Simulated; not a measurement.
Program: an electronic-structure code.

input.yaml

```yaml
crystal:
  periodic: [false, false, false]
  atoms:
    - { symbol: Ta, position_ang: [-0.057486, 0.061239, 0.325267] }
    - { symbol: F, position_ang: [1.781909, 0.530272, 0.561944] }
    - { symbol: Cl, position_ang: [-0.449486, 0.523254, 2.596897] }
    - { symbol: Cl, position_ang: [0.371882, -0.241419, -1.988957] }
    - { symbol: "N", position_ang: [-0.995164, 1.724568, -0.143802] }
    - { symbol: H, position_ang: [-1.430608, 2.352442, 0.540339] }
    - { symbol: H, position_ang: [-1.1216, 2.072746, -1.099944] }
    - { symbol: Cl, position_ang: [-1.772108, -1.59191, 0.28577] }
    - { symbol: O, position_ang: [1.08856, -1.934992, 0.75435] }
    - { symbol: H, position_ang: [0.641697, -2.756759, 0.468954] }
    - { symbol: H, position_ang: [2.028203, -1.976841, 0.489183] }
basis:
  gaussian: { orbitals: def2-SVP }
hamiltonian:
  xc: pbe
neb:
  order_check: false
  images: 7
  f_tol: 0.05
  max_iterations: 8
  final_atoms:
    - { symbol: Ta, position_ang: [-0.02423343, 0.03766241, 0.12866237] }
    - { symbol: F, position_ang: [1.82118023, 0.50273891, 0.32281267] }
    - { symbol: Cl, position_ang: [-0.2839158, 0.31373067, 2.47213411] }
    - { symbol: Cl, position_ang: [0.26369926, -0.06852326, -2.20238022] }
    - { symbol: "N", position_ang: [-1.0021642, 1.72746639, -0.10121949] }
    - { symbol: H, position_ang: [-1.38748581, 2.28623245, 0.66730946] }
    - { symbol: H, position_ang: [-1.20477749, 2.15673439, -1.01034754] }
    - { symbol: Cl, position_ang: [-1.74122423, -1.61367678, 0.0729013] }
    - { symbol: O, position_ang: [1.12153862, -1.96367292, 0.52764063] }
    - { symbol: H, position_ang: [0.576964, -2.70341678, 0.8630267] }
    - { symbol: H, position_ang: [1.94621785, -1.91267546, 1.04946102] }
  initial_path:
    images:
      - { positions_ang: [[-0.057486, 0.061239, 0.325267], [1.781909, 0.530272, 0.561944], [-0.449486, 0.523254, 2.596897], [0.371882, -0.241419, -1.988957], [-0.995164, 1.724568, -0.143802], [-1.430608, 2.352442, 0.540339], [-1.1216, 2.072746, -1.099944], [-1.772108, -1.59191, 0.28577], [1.08856, -1.934992, 0.75435], [0.641697, -2.756759, 0.468954], [2.028203, -1.976841, 0.489183]] }
      - { positions_ang: [[-0.03935334, 0.04442215, 0.24329899], [1.90926504, 0.39373347, 0.45322346], [-0.36839852, 0.40561222, 2.56335145], [0.31771784, -0.19725017, -2.10869897], [-1.00952284, 1.76059927, -0.13484193], [-1.48790536, 2.30910244, 0.5811385], [-1.08353454, 2.17411574, -1.06774834], [-1.63659688, -1.72869914, 0.20867707], [0.98348322, -1.91231247, 0.87902338], [0.50944043, -2.72907138, 0.59953418], [1.99120396, -1.75765211, 0.5730432]] }
      - { positions_ang: [[-0.02122068, 0.02760529, 0.16133098], [2.03662107, 0.25719494, 0.34450293], [-0.28731105, 0.28797043, 2.5298059], [0.26355368, -0.15308134, -2.22844093], [-1.02388169, 1.79663053, -0.12588185], [-1.54520272, 2.26576288, 0.621938], [-1.04546908, 2.27548549, -1.03555268], [-1.50108576, -1.86548829, 0.13158414], [0.87840644, -1.88963294, 1.00369676], [0.37718386, -2.70138377, 0.73011436], [1.95420492, -1.53846323, 0.6569034]] }
      - { positions_ang: [[-0.00308802, 0.01078844, 0.07936297], [2.16397711, 0.12065642, 0.23578239], [-0.20622357, 0.17032865, 2.49626035], [0.20938952, -0.10891251, -2.3481829], [-1.03824053, 1.8326618, -0.11692178], [-1.60250009, 2.22242332, 0.6627375], [-1.00740361, 2.37685523, -1.00335702], [-1.36557464, -2.00227743, 0.0544912], [0.77332967, -1.86695341, 1.12837014], [0.24492729, -2.67369615, 0.86069454], [1.91720588, -1.31927434, 0.7407636]] }
      - { positions_ang: [[0.01504463, -0.00602841, -0.00260503], [2.29133315, -0.01588211, 0.12706185], [-0.12513609, 0.05268686, 2.4627148], [0.15522536, -0.06474369, -2.46792487], [-1.05259937, 1.86869306, -0.10796171], [-1.65979745, 2.17908376, 0.703537], [-0.96933815, 2.47822497, -0.97116136], [-1.23006353, -2.13906657, -0.02260173], [0.66825289, -1.84427389, 1.25304353], [0.11267072, -2.64600853, 0.99127472], [1.88020684, -1.10008545, 0.8246238]] }
      - { positions_ang: [[0.00522512, 0.00489429, 0.03021182], [2.17379492, 0.11377314, 0.17599956], [-0.16483102, 0.11794781, 2.46506963], [0.18234384, -0.06568858, -2.40153871], [-1.03999058, 1.83338639, -0.10627615], [-1.59171954, 2.20587093, 0.69448011], [-1.02819799, 2.39785232, -0.9809579], [-1.3578537, -2.00771912, 0.00127403], [0.78157432, -1.87412364, 1.0716928], [0.22874404, -2.6603606, 0.95921271], [1.89670959, -1.30323296, 0.88083311]] }
      - { positions_ang: [[-0.0045944, 0.015817, 0.06302867], [2.05625669, 0.2434284, 0.22493726], [-0.20452594, 0.18320876, 2.46742445], [0.20946231, -0.06663347, -2.33515254], [-1.02738179, 1.79807973, -0.1045906], [-1.52364163, 2.2326581, 0.68542323], [-1.08705782, 2.31747968, -0.99075445], [-1.48564388, -1.87637168, 0.02514978], [0.89489575, -1.9039734, 0.89034208], [0.34481736, -2.67471266, 0.92715071], [1.91321234, -1.50638046, 0.93704241]] }
      - { positions_ang: [[-0.01441391, 0.0267397, 0.09584552], [1.93871846, 0.37308365, 0.27387497], [-0.24422087, 0.24846971, 2.46977928], [0.23658078, -0.06757837, -2.26876638], [-1.014773, 1.76277306, -0.10290504], [-1.45556372, 2.25944528, 0.67636634], [-1.14591766, 2.23710703, -1.000551], [-1.61343405, -1.74502423, 0.04902554], [1.00821719, -1.93382316, 0.70899135], [0.46089068, -2.68906472, 0.8950887], [1.9297151, -1.70952796, 0.99325171]] }
      - { positions_ang: [[-0.02423343, 0.03766241, 0.12866237], [1.82118023, 0.50273891, 0.32281267], [-0.2839158, 0.31373067, 2.47213411], [0.26369926, -0.06852326, -2.20238022], [-1.0021642, 1.72746639, -0.10121949], [-1.38748581, 2.28623245, 0.66730946], [-1.20477749, 2.15673439, -1.01034754], [-1.74122423, -1.61367678, 0.0729013], [1.12153862, -1.96367292, 0.52764063], [0.576964, -2.70341678, 0.8630267], [1.94621785, -1.91267546, 1.04946102]] }
  n_images: 5
```

Launched with:

```bash
$ dft run input.yaml --threads 4 --pin off --max-ram 5120MiB --backend cpu --events-out ev --progress --plain --runs-dir out
```

Problem. What does the program answer?

Solution. The input was rejected before any iteration.

```
Error: YAML parse error: error: line 47 column 3: unknown field `n_images`, expected one of images, spring, climbing, order_check, relax_end_points, f_tol, exx_force_gate, max_iterations, max_displacement, density_extrapolation, optimiser, initial_path, freeze_fraction, magnetization_jump, magnetization_bend, levels_near_fermi, parallel_images, constraints, final_atoms
  --> <input>:47:3
   |
45 |       - { positions_ang: [[-0.01441391, 0.0267397, 0.09584552], [1.…
46 |       - { positions_ang: [[-0.02423343, 0.03766241, 0.12866237], [1…
47 |   n_images: 5
   |   ^ unknown field `n_images`, expected one of images, spring, climbing, order_check, relax_end_points, f_tol, exx_force_gate, max_iterations, max_displacement, density_extrapolation, optimiser, initial_path, freeze_fraction, magnetization_jump, magnetization_bend, levels_near_fermi, parallel_images, constraints, final_atoms
```

Cost: the PBE/def2-SVP path search behind this (11 atoms in its input) lasted 0.02 s of wall time on 4 threads of Arm Neoverse V2. The host was shared with other jobs. The program was a development build.
